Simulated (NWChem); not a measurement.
|  | SMILES | formula | geometry optimised at |
|---|---|---|---|
| A | [CH3][Sn][Cl] | CH3ClSn, singlet | PBE0/def2-SVP |
| B | [BeH][O][SiH3] | BeSiH4O | PBE0/def2-SVP |
| C | [SiH3][O][CdH] | CdSiH4O | PBE0/def2-SVP |
| D | [CH3][Sn][Br] | CH3BrSn, singlet | PBE0/def2-SVP |

Problem. Rank by static isotropic polarisability, lowest first, as NWChem gives it at PBE0/def2-SVPD; def2 core potentials past Kr. Flexible species stand in one conformer each, which need not be the lowest.

Solution. B (47.3 bohr³), C (62.1 bohr³), A (71.9 bohr³), D (81.4 bohr³)
